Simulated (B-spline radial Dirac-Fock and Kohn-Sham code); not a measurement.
## Pa³⁺: non-radiative channels of the M5 vacancy

System: the Pa³⁺ ion, configuration 1s2 2s2 2p6 3s2 3p6 3d10 4s2 4p6 4d10 4f14 5s2 5p6 5d10 5f2 6s2 6p6, inside a Watson sphere of charge -3 and radius 3 Å (a model of the Madelung potential; inside it an electron's potential energy is raised by 14.4 eV).

Model: independent-particle radiative and Coulomb Auger rates from relativistic LDA hole-state orbitals, with Dirac-Fock energies. Program: a radial finite-basis atomic code. Kinetic energies are configuration averages from the vacuum level; the two-hole energies are estimated from single-hole states.

```tsv
transition	kinetic energy (eV)	width (meV)	share (%)
M5-N1N5	1287.3	113	3.3
M5-N2N5	1448.4	115	3.3
M5-N3N5	1670.3	167	4.9
M5-N4N5	1927.0	240	7.0
M5-N5N5	1968.1	265	7.7
M5-N4N7	2280.5	144	4.2
M5-N5N6	2311.0	223	6.5
M5-N5N7	2323.4	361	10.5
M5-N6N7	2663.9	626	18.2
M5-N7N7	2674.9	428	12.4
```

The listed channels hold 78 % of the non-radiative rate. Summed by principal shells, of 3.44 eV in all: MNN 84.6 %, MNO 13.9 %, MOO 0.7 %, MNP 0.7 %.

Values without a named source are computed, but for edge energies of neutral atoms, which are taken from tables.
